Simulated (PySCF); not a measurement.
## What settings do to a single point of Tb2S3

The sound run of Tb2S3 (singlet in the valence; each metal's 4f electrons, 8 of them, lie in its core potential, out of spins and levels) uses PySCF 2.14.0, RKS B3LYP, Tb lcecp-1-SVP with ECP54, S def2-SVP; non-relativistic Hamiltonian with scalar-relativistic core potentials where named; density fitting; no spin-orbit coupling, grid (50, 194), threshold 1e-8 Eh and 55 cycles, at the relaxed geometry:

```xyz
5

Tb    0.0000    0.0000    1.5505
Tb    0.0000    0.0000   -1.5505
S     2.0676    0.0000    0.0000
S    -1.0338    1.7906    0.0000
S    -1.0338   -1.7906    0.0000
```

There Tb1 has a Mulliken charge of 0.70 e and the dipole about the centre of mass is 0.00 D. Each run below changes one thing and starts from free metal ions and neutral atoms unless it says otherwise; with 55 cycles, smearing, a level shift and second-order steps follow where DIIS fails, and their cycles count. Energy shifts count from the sound run. On f atoms grids over 110 angular points are at least (60, 302).

| change | outcome | cycles | energy shift (eV) | largest force component (eV/Å) | charge on Tb1 (e) | dipole about the centre of mass (D) |
| --- | --- | --- | --- | --- | --- | --- |
| charge changed by +1, spin kept, limit 56 cycles | refused | – | – | – | – | – |
| start from a density of up to 30 smeared cycles (not counted) | converged | 8 | 0.0000 | 0.00 | 0.70 | 0.00 |
| grid (99, 590) | converged | 10 | -0.0001 | 0.00 | 0.70 | 0.00 |

(1) How does the run with this change end: all coordinates × 1.05?

Forces carry noise of the integration grid, about 0.01 to 0.03 eV/Å.

An lcecp potential fixes the number of 4f electrons, so in runs with it no electron can move into or out of that shell.

Answers

(1) outcome converged, cycles 11, energy shift (eV) 0.44, largest force component (eV/Å) 2.24, charge on Tb1 (e) 0.75, dipole about the centre of mass (D) 0.00.

Time and hardware: 5 of the runs behind this (PySCF; inputs of 5 atoms) took 8 to 92 s of wall time each (median 16 s), on 2 threads of Arm Neoverse V2. The hosts were shared with other jobs.
